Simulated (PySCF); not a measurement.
Yb(HCOO)3 at several levels of theory

Computed with PySCF 2.14.0 (density fitting, no spin-orbit coupling) at the geometry relaxed with PBE:

```xyz
13
Yb(HCOO)3 (singlet in the valence; each metal's 4f electrons, 13 of them, lie in its core potential, out of spins and levels)
Yb    0.0000    0.0000    0.0000
O     2.0026    0.2464    1.0841
O     2.0026   -0.2464   -1.0841
C     2.6289    0.0000    0.0000
H     3.7481    0.0000    0.0000
O    -1.2147    1.6111    1.0841
O    -0.7879    1.8575   -1.0841
C    -1.3145    2.2767    0.0000
H    -1.8741    3.2460    0.0000
O    -0.7879   -1.8575    1.0841
O    -1.2147   -1.6111   -1.0841
C    -1.3145   -2.2767    0.0000
H    -1.8741   -3.2460    0.0000
```

```tsv
level	basis	state	HOMO (eV)	gap (eV)	charge on Yb1 (e)	population of f-type functions on Yb1 (polarisation alone where 4f lies in the core)	dipole about the centre of mass (D)	largest force component (eV/Å)
PBE	Yb lcecp-1-SVP with ECP59, O def2-SVP, C def2-SVP, H def2-SVP	singlet	-7.34	5.27	0.93	0.05	0.00	0.02
PBE	Yb lcecp-1-TZVP with ECP59, O def2-TZVP, C def2-TZVP, H def2-TZVP	singlet	-7.38	5.27	1.36	0.07	0.00	0.34
```

In the lcecp rows the 4f levels are missing from HOMO and gap, and the state counts the valence alone.

Charges are Mulliken's, which hang on the basis. The relaxation used the grid (50, 194), these runs (75, 302) or, all-electron (x2c bases, spin-free X2C Hamiltonian), (99, 590).

**Question.** Order these levels, in the first row's basis, by the HOMO–LUMO gap they give here, smallest first.
A. TPSS
B. BP86
C. B3LYP
D. r2SCAN

**Answer.** B (5.29 eV), A (5.54 eV), D (5.89 eV), C (7.53 eV).

**Question.** And their other results?

**Answer.** 
```tsv
level	state	HOMO (eV)	gap (eV)	charge on Yb1 (e)	population of f-type functions on Yb1 (polarisation alone where 4f lies in the core)	dipole about the centre of mass (D)	largest force component (eV/Å)
BP86	singlet	-7.45	5.29	0.96	0.05	0.00	0.11
B3LYP	singlet	-8.79	7.53	1.07	0.05	0.00	0.70
TPSS	singlet	-7.43	5.54	1.06	0.05	0.00	0.31
r2SCAN	singlet	-7.77	5.89	1.15	0.05	0.00	0.60
```

In the first row's basis the gap widens with exact exchange: 5.3 to 5.9 eV for PBE, BP86, TPSS, r2SCAN (none); 7.5 eV for B3LYP (a fixed share).

An lcecp potential fixes the number of 4f electrons, so in runs with it no electron can move into or out of that shell.

Cost: 6 timed runs behind this (inputs of 13 atoms) took 9.9 to 52 s of wall time each (median 17 s), on 4 threads of Arm Neoverse V1. The hosts were shared with other jobs, which can slow a run.
